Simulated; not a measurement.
## Which is lower?

The two ends of one reaction step of CH$_{8}$ClNSi, singlet (PBE0-D4/def2-TZVP).

A:

Si1  (-1.350, -0.284, -1.251)
C2  (1.362, -0.303, 1.646)
H3  (-2.237, -0.213, -2.431)
H4  (-0.682, -1.594, -1.101)
N5  (-0.161, 0.922, -1.399)
H6  (0.283, -0.216, 1.776)
Cl7  (-2.594, -0.100, 0.398)
H8  (1.580, -0.906, 0.764)
H9  (1.800, 0.690, 1.534)
H10  (1.794, -0.785, 2.521)
H11  (0.619, 0.939, -0.762)
H12  (-0.414, 1.851, -1.695)
(Å)

B:

```xyz
12
angstrom
Si 0.2005 -0.4214 -0.6886
C 1.2314 -0.5669 0.8519
H -1.0963 -1.1486 -0.4140
H 0.8045 -1.1084 -1.8600
N -0.0098 1.2257 -1.1205
H -2.1429 -0.1963 0.6969
Cl -2.6075 0.6769 1.5283
H 1.3538 -1.6143 1.1385
H 2.2200 -0.1288 0.6997
H 0.7505 -0.0466 1.6847
H -0.2864 1.4623 -2.0597
H -0.4176 1.8664 -0.4570
```

Program: an electronic-structure code. Basis: def2-TZVPP. Cores are frozen in the correlated methods. B3LYP uses VWN-RPA correlation.

Q: Which structure is lower at CCSD(T), and by how much? (An estimate is asked for; the value comes from the calculation.)

A: The calculation gives: A, by 109.0 kJ/mol (electronic energy, against the other). By their contacts, A is a complex of SiNH₄Cl ([NH2][SiH2][Cl]) + CH₄ and B is a complex of CH₇NSi ([CH3][SiH2][NH2]) + HCl.

All methods give the same order:

```json
{"method": "SPW92", "E(B) − E(A) (kJ/mol)": "93.6"}
{"method": "PBE-D4", "E(B) − E(A) (kJ/mol)": "104.5"}
{"method": "BLYP-D4", "E(B) − E(A) (kJ/mol)": "108.5"}
{"method": "r2SCAN-D4", "E(B) − E(A) (kJ/mol)": "111.4"}
{"method": "B97M-V", "E(B) − E(A) (kJ/mol)": "110.8"}
{"method": "PBE0-D4", "E(B) − E(A) (kJ/mol)": "107.8"}
{"method": "B3LYP-D4", "E(B) − E(A) (kJ/mol)": "111.2"}
{"method": "r2SCAN0-D4", "E(B) − E(A) (kJ/mol)": "112.7"}
{"method": "BHLYP-D4", "E(B) − E(A) (kJ/mol)": "116.1"}
{"method": "CAM-B3LYP-D4", "E(B) − E(A) (kJ/mol)": "110.8"}
{"method": "wB97X-V", "E(B) − E(A) (kJ/mol)": "111.5"}
{"method": "wB97M-V", "E(B) − E(A) (kJ/mol)": "111.1"}
{"method": "B2PLYP", "E(B) − E(A) (kJ/mol)": "114.1"}
{"method": "PBE-QIDH", "E(B) − E(A) (kJ/mol)": "111.8"}
{"method": "RPA on PBE", "E(B) − E(A) (kJ/mol)": "108.1"}
{"method": "HF", "E(B) − E(A) (kJ/mol)": "128.2"}
{"method": "MP2", "E(B) − E(A) (kJ/mol)": "112.7"}
{"method": "CCSD", "E(B) − E(A) (kJ/mol)": "110.5"}
{"method": "CCSD(T)", "E(B) − E(A) (kJ/mol)": "109.0"}
```

No T1 diagnostic of these runs exceeds 0.009.

Labels in which every atom is bracketed show which atoms are joined, not bond orders.

For scale, one of the runs: CCSD(T)/def2-TZVPP, 258 basis functions, launched by `dft run in.yaml --threads 4 --pin off --events-out ev --progress --plain --max-ram 9574MiB`. Time: 76 s of wall clock on 4 CPU threads of an Intel Xeon Platinum 8488C; the host was shared. Peak host memory: 5.7 GiB.
